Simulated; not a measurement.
The same path of CH4Cl2Sn (8 atoms, charge 0, multiplicity 1) was run twice with different band settings. Lost on the way: Sn1–H2, Sn1–Cl3. Made: H2–Cl3.

These are results of RKS PBE0/def2-SVP, not measurements.

Relaxed end points:

```xyz
8
Properties=species:S:1:pos:R:3
Sn 0.093 -0.079 0.310
H 0.002 0.120 2.003
Cl 2.377 -0.164 -0.245
Cl -0.759 1.888 -0.657
C -0.877 -1.727 -0.632
H -1.435 -2.311 0.112
H -1.564 -1.332 -1.391
H -0.114 -2.356 -1.110
```

```xyz
8
Properties=species:S:1:pos:R:3
Sn -1.070 -0.253 1.000
H 1.385 0.669 0.221
Cl 1.865 -0.292 1.010
Cl -0.331 1.602 -0.504
C -1.025 -1.733 -0.621
H -0.921 -2.753 -0.220
H -1.977 -1.674 -1.175
H -0.204 -1.525 -1.322
```

Common settings: movable images 7; climbing image yes; spring 5.0 eV/Å²; optimiser quadratic models (default); force threshold 0.05 eV/Å; iteration limit 60; end points relaxed.

| run | start path |
| --- | --- |
| 1 | through a guess of the saddle point |
| 2 | straight line |

**Question.** What does each run give, and how far can it be trusted?

**Answer.** Run 1: converged after 23 iterations, highest image 1.838 eV above the first end. Neighbouring images differ by up to 1.5 eV, so the band resolves the path poorly. A vibrational analysis at the climbing image gives one clearly imaginary mode, 981i cm⁻¹: a first-order saddle point.
Run 2: converged after 25 iterations, highest image 1.839 eV above the first end. Neighbouring images differ by up to 1.4 eV, so the band resolves the path poorly. Another band between the same ends (7 images) ends at a top of the same energy, where a vibrational analysis finds 1 clearly imaginary mode.
The orbitals stay closed-shell, which can raise the energy where a bond breaks towards radicals; this wasn't checked here.

Wall-clock times: PBE0/def2-SVP relaxation (2 runs, 8 atoms), 17 to 85 s each; PBE0/def2-SVP vibrational analysis, 91 s; PBE0/def2-SVP path search (2 runs, 8 atoms), 7 to 7.3 min each. They ran on 2 threads of Arm Neoverse V1. Launch command: `dft run input.yaml --threads 2 --pin off --max-ram 3072MiB --backend cpu --events-out ev --progress --plain --runs-dir out`. The times give a sense of scale, and aren't a controlled comparison. The hosts were shared with other jobs. The program was a development build.
